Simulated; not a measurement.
One change: `C[NH][SnH]([Cl])[O]C` becomes `C[NH][SnH]([F])[O]C`.

PBE0-D4/def2-TZVP geometries, multiplicity 1. Each molecule was computed in one conformer, which needn't be the lowest.

Elements past krypton have def2 core potentials.

```json
{"property": "LUMO energy (PBE/def2-TZVPP) / eV", "`C[NH][SnH]([Cl])[O]C`": "-1.77"}
{"property": "HOMO energy (PBE/def2-TZVPP) / eV", "`C[NH][SnH]([Cl])[O]C`": "-5.63"}
{"property": "LUMO energy (ωB97M-V/def2-TZVPP) / eV", "`C[NH][SnH]([Cl])[O]C`": "1.18"}
{"property": "HOMO–LUMO gap (ωB97M-V/def2-TZVPP) / eV", "`C[NH][SnH]([Cl])[O]C`": "10.54"}
{"property": "HOMO–LUMO gap (B3LYP/def2-TZVPP) / eV", "`C[NH][SnH]([Cl])[O]C`": "5.68"}
{"property": "size of the dipole moment (B3LYP/def2-TZVPP) / D", "`C[NH][SnH]([Cl])[O]C`": "2.61"}
```

(1) What does the change do to each property? (An estimate is asked.)

Answers

(1) The program gave:
| property | `C[NH][SnH]([F])[O]C` | shift |
| --- | --- | --- |
| LUMO energy (PBE/def2-TZVPP) / eV | -1.65 | 0.12 |
| HOMO energy (PBE/def2-TZVPP) / eV | -5.64 | -0.01 |
| LUMO energy (ωB97M-V/def2-TZVPP) / eV | 1.25 | 0.07 |
| HOMO–LUMO gap (ωB97M-V/def2-TZVPP) / eV | 10.63 | 0.09 |
| HOMO–LUMO gap (B3LYP/def2-TZVPP) / eV | 5.82 | 0.14 |
| size of the dipole moment (B3LYP/def2-TZVPP) / D | 2.94 | 0.33 |

Dipoles are sizes alone; their direction can turn.

B3LYP here is the variant with VWN-RPA as its local correlation; programs differ in this.

Positive LUMOs are unbound, so they and the gaps depend on the basis.

Wall-clock times of runs on species here (14 atoms): PBE0-D4/def2-TZVPP single point (2 runs), 2.5 to 10 s each; wB97M-V/def2-TZVPP single point (2 runs), 3.8 to 11 s each; PBE0-D4/def2-TZVP relaxation (2 runs), 37 to 40 s each. They ran on one NVIDIA H100 GPU, with 2 threads of AMD EPYC 7R13. The hosts and some GPUs were shared, and the program was a development build.
